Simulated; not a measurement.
The astatine ion At4+, configuration [Hg] 6p1.

All-electron calculation, Dirac Kohn-Sham, PW91, spin-unpolarised, spherical densities, point nucleus; open shells fill j = l - 1/2 first. Program: a radial shooting solver on a logarithmic mesh with Libxc functionals.

Energy parts (hartree):
total: -22926.2772
kinetic: 27081.0219
electron-nucleus: -58223.3931
Hartree: 8632.5578
exchange-correlation: -416.4638

Orbitals (lengths in bohr, moments of r in powers of bohr; <r^-3> diverges for s and p1/2; r(90%) holds 90 % of the orbital's charge):
orbital  occ.  eigenvalue (hartree)  r(90%)   <1/r>  <r^-3>       <r^4>
1s1/2       2             -3520.880  0.0281   107.4       -   2.948e-07
2s1/2       2             -638.9428   0.100   26.72       -  0.00004160
2p1/2       2             -614.4112  0.0872   26.64       -  0.00002433
2p3/2       4             -518.8098  0.0995   20.80   26580  0.00004101
3s1/2       2             -157.0318   0.244   9.780       -    0.001493
3p1/2       2             -145.9447   0.235   9.683       -    0.001286
3p3/2       4             -124.3925   0.259   8.150    6371    0.001886
3d3/2       4             -106.3890   0.233   8.051    1123    0.001222
3d5/2       6             -101.8588   0.239   7.719   901.6    0.001368
4s1/2       2             -38.15686   0.520   4.167       -     0.03191
4p1/2       2             -33.29636   0.527   4.055       -     0.03330
4p3/2       4             -27.91281   0.576   3.526    1601     0.04773
4d3/2       4             -20.04877   0.595   3.335   259.0     0.05334
4d5/2       6             -19.04526   0.610   3.218   202.9     0.05922
4f5/2       6              -8.79756   0.653   2.906   46.55     0.07871
4f7/2       8              -8.55874   0.662   2.862   43.96     0.08314
5s1/2       2              -8.36419    1.12   1.772       -      0.6898
5p1/2       2              -6.62760    1.20   1.654       -      0.8911
5p3/2       4              -5.52758    1.32   1.460   323.8       1.317
5d3/2       4              -3.05477    1.61   1.207   38.68       2.906
5d5/2       6              -2.90808    1.66   1.165   29.74       3.291
6s1/2       2              -2.11478    2.57  0.7190       -       19.08
6p1/2       1              -1.66321    2.92  0.6326       -       31.19
6p3/2       0              -1.49240    3.19  0.5705   50.71       44.49
7s1/2       0              -0.90178    5.02  0.3566       -       285.6
5f5/2       0              -0.82241    3.68  0.5506   1.374       73.23
5f7/2       0              -0.81599    3.72  0.5419   1.280       76.37

The highest occupied level is 6p1/2 at -45.258 eV. Summed over all electrons, <r^2> = 39.54 bohr^2, which gives a Langevin (diamagnetic) susceptibility term of -31.3 x 10^-6 cm^3/mol. The density falls to 0.001 e/bohr^3 at r = 3.41 bohr.

Run time: the run behind this took 0.16 s of wall time on one thread of Intel Xeon 6975P-C. The host was shared, so the time is rough.
